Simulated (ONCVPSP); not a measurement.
# Am: ONCV pseudisation with PBE, fully relativistic reference atom.

Input for ONCVPSP 4.0.1:

```
# ATOM AND REFERENCE CONFIGURATION
# atsym  z   nc   nv     iexc    psfile
  Am 95.00   13    4        4      upf
#
#   n    l    f
    1    0    2.00
    2    0    2.00
    2    1    6.00
    3    0    2.00
    3    1    6.00
    3    2   10.00
    4    0    2.00
    4    1    6.00
    4    2   10.00
    4    3   14.00
    5    0    2.00
    5    1    6.00
    5    2   10.00
    5    3    7.00
    6    0    2.00
    6    1    6.00
    7    0    2.00
#
# PSEUDOPOTENTIAL AND OPTIMIZATION
# lmax
    3
#
#   l,   rc,      ep,       ncon, nbas, qcut
    0    1.90    0.00    4    8    5.10
    1    2.10    0.00    4    7    7.80
    2    2.30    0.03    4    7    4.00
    3    1.25    0.00    3    7    9.80
#
# LOCAL POTENTIAL
# lloc, lpopt,  rc(5),   dvloc0
    4    5    1.15    4.00
#
# VANDERBILT-KLEINMAN-BYLANDER PROJECTORs
# l, nproj, debl
    0    2    2.70
    1    3    2.40
    2    2    2.80
    3    2    0.30
#
# MODEL CORE CHARGE
# icmod, fcfact, rcfact
    3    4.25    1.35
#
# LOG DERIVATIVE ANALYSIS
# epsh1, epsh2, depsh
   -3.00    5.00    0.02
#
# OUTPUT GRID
# rlmax, drl
    6.00    0.01
#
# TEST CONFIGURATIONS
# ncnf
    4
# nvcnf
#   n    l    f
    4
    5    3    7.00
    6    0    2.00
    6    1    6.00
    7    0    1.00
#
    4
    5    3    7.00
    6    0    2.00
    6    1    6.00
    7    0    0.00
#
    4
    5    3    6.00
    6    0    2.00
    6    1    6.00
    7    0    0.00
#
    4
    5    3    8.00
    6    0    2.00
    6    1    6.00
    7    0    0.00
#
```

Command:

```bash
oncvpspr.x < Am.dat > Am.out
```

The program printed (shortened: citation, most of the input echo, consistency checks and plot data are left out):

```
[... start of the log left out ...]
         0.00001     0.00027       50.90

Calculating optimized projector #   2

 for l=   0

    Fraction of norm inside rc  0.040937
    Optimizing pswf for qcut=   5.09 a_B^-1,  ecut=  12.95 Ha
    Residual kinetic energy error=  1.41D-04 Ha

    Energy error per electron        Cutoff
         Ha          eV             Ha
         0.01000     0.27211        7.08
         0.00100     0.02721       10.65
         0.00010     0.00272       14.10
         0.00001     0.00027       32.73

   Wellstate for l =  1  n =  8 kap= -2
     eigenvalue =   1.6510
     asymptotic potential =   2.1510
     half-point radius =  4.1566

   Wellstate for l =  1  n =  9 kap= -2
     eigenvalue =   4.0510
     asymptotic potential =   4.5510
     half-point radius =  3.7803

Calculating optimized projector #   1

 for l=   1

    Fraction of norm inside rc  0.712188
    Optimizing pswf for qcut=   7.79 a_B^-1,  ecut=  30.37 Ha
    Residual kinetic energy error=  6.00D-08 Ha
 ERROR pspot:  first pseudo wave function has node,          program will stop
 ERROR pspot: try changing psp parameters for this l
```

The run stopped because the optimised pseudo-wave of the first projector has a node, so the radial equation cannot be inverted for a potential.

The run took about 0.8 s on one core of a shared server CPU.
